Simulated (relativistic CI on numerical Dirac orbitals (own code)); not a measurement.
# Electric-dipole lines of U I

Computed by Dirac-Coulomb-Breit CI, KLI orbitals optimised for each configuration, QED by a radiative potential, valence Slater integrals scaled by 0.85, P86 correlation estimate, and configurations built on the next ion tied to the tabulated ionisation energy (semi-empirical) (own radial code, finite nucleus).

Configuration list (outside the closed core [Rn]): 5f3.6d.7s2, 5f3.7s2.7d, 5f3.7s2.8s, 5f3.7s2.8p, 5f3.7s2.7p, 5f3.7s2.8d, 5f3.7s2.9s, 5f3.7s2.7f, 5f3.7s2.8f, 5f2.6d2.7s2, 5f2.6d3.7s, 5f3.6d2.7s, 5f.6d3.7s2, 5f4.7s2, 5f3.7s2.6f, 5f2.7s2.8s2, 5f.6d.7s2.8s2, 5f3.7s.8s2. Levels of other configurations are missing.

```tsv
λ vac (Å)	Lower	Upper	A (s⁻¹)	gf	Branching (%)
5574.7	5f3.6d.7s2 5L°_6 [1]	5f3.7s2.7p 5I_5 [188]	1.52e+06	7.80e-02	20.8
5946.9	5f3.6d.7s2 5K°_5 [3]	5f3.7s2.7p 5I_4 [221]	2.84e+06	1.35e-01	40.0
6229.6	5f3.6d.7s2 5K°_5 [3]	5f3.7s2.7p 5I_5 [188]	4.45e+03	2.85e-04	0.1
6704.5	5f3.6d.7s2 5K°_5 [3]	5f3.7s2.7p 5K_5 [146]	2.77e+05	2.05e-02	2.7
6757.0	5f3.6d.7s2 5K°_5 [3]	5f3.7s2.7p 5I_4 [142]	2.63e+06	1.62e-01	71.8
6797.0	5f3.6d.7s2 5K°_5 [3]	5f3.7s2.7p 5K_6 [137]	2.97e+05	2.68e-02	6.0
7664.0	5f3.6d.7s2 5K°_6 [6]	5f3.7s2.7p 5I_5 [188]	2.55e+06	2.47e-01	34.8
7976.6	5f3.6d.7s2 5H°_3 [8]	5f3.7s2.7p 5H_3 [239]	1.89e+06	1.26e-01	40.8
8012.1	5f3.6d.7s2 5L°_7 [5]	5f3.7s2.7p 5K_6 [137]	7.71e+05	9.65e-02	15.6
8541.3	5f3.6d.7s2 5K°_6 [6]	5f3.7s2.7p 5K_6 [137]	3.10e+06	4.41e-01	62.9
8744.1	5f3.6d.7s2 5L°_6 [1]	5f3.7s2.7p 5K_5 [39]	9.63e+05	1.21e-01	n/a
8748.5	5f3.6d.7s2 5I°_4 [13]	5f3.7s2.7p 5H_3 [239]	6.94e+05	5.57e-02	15.0
8766.4	5f3.6d.7s2 3I°_5 [9]	5f3.7s2.7p 5I_4 [221]	1.21e+06	1.26e-01	17.1
9119.9	5f3.6d.7s2 5I°_4 [13]	5f3.7s2.7p 5I_4 [221]	1.96e+06	2.20e-01	27.6
9394.9	5f3.6d.7s2 3I°_5 [9]	5f3.7s2.7p 5I_5 [188]	2.27e+06	3.31e-01	31.0
```

Terms are leading LS components. Brackets give the number of a level in order of energy, since labels repeat. The list gives strong lines, with weight on those to low levels, without configurations that were not tied to measured data, without lines whose two gauges differ by over a factor of 2.5, among the lowest 300 of 9757 levels, so that lines to higher ones, which can be the strongest, are missing, and without lines across small gaps between configurations, and without 2 lines that miss the measured interval by over 3.5 %, start from a term whose rates miss tabulated ones by over 60 %, have gauges far apart or, lacking measured levels, span too small a gap for the errors found; lines with a level outside our table were not tested and can miss by more. Levels whose partners in the same complex of configurations lie outside the list can be far off, and so can their lines. Rates are taken at the computed energies, electric ones in the length gauge.

Configurations that consist of the next ion and one excited electron were tied to the tabulated ionisation energy; Rydberg ones are usually within 1,000 to 3,000 cm⁻¹ and the lowest ones within about 6,000 (9,000 in d shells), while levels on excited terms of the next ion carry the error of that term, and the other configurations can be misplaced by 10,000 cm⁻¹ or more. Rates follow the energies as ν³ (E1, M1) or ν⁵ (E2), so rates, branching and lifetimes can be off by large factors. The fine structure of a lone outer electron comes out too small, for d and f at times inverted, and misplaced configurations move strength between like terms.

LS names give the leading component of a level, which can be under half, so a name can repeat, a term be missing and a line seem to break the LS rules.

The calculation behind this took 42 s of wall time on one thread (processor not recorded).
